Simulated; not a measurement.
`C=C[SiH2]I`, charge 0, multiplicity 1.

Q: Give a relaxed structure at PBE0-D4/def2-TZVP. (Estimate.)

A: The calculation gave: 
```xyz
9

C    -1.0026   -1.1608   -0.4288
C    -0.7162   -0.0460    0.2384
Si    1.0038    0.6270    0.3213
I     1.0968    2.8231   -0.7611
H    -2.0108   -1.5625   -0.4760
H    -0.2389   -1.7220   -0.9602
H    -1.5177    0.4854    0.7475
H     1.4564    0.8364    1.7177
H     1.9292   -0.2806   -0.3988
```
This is one stationary point; other conformers may exist.

Wall time of a run on this molecule: PBE0-D4/def2-TZVP vibrational analysis, 1.8 min. It ran on 4 threads (processor not recorded). Development build of the program.
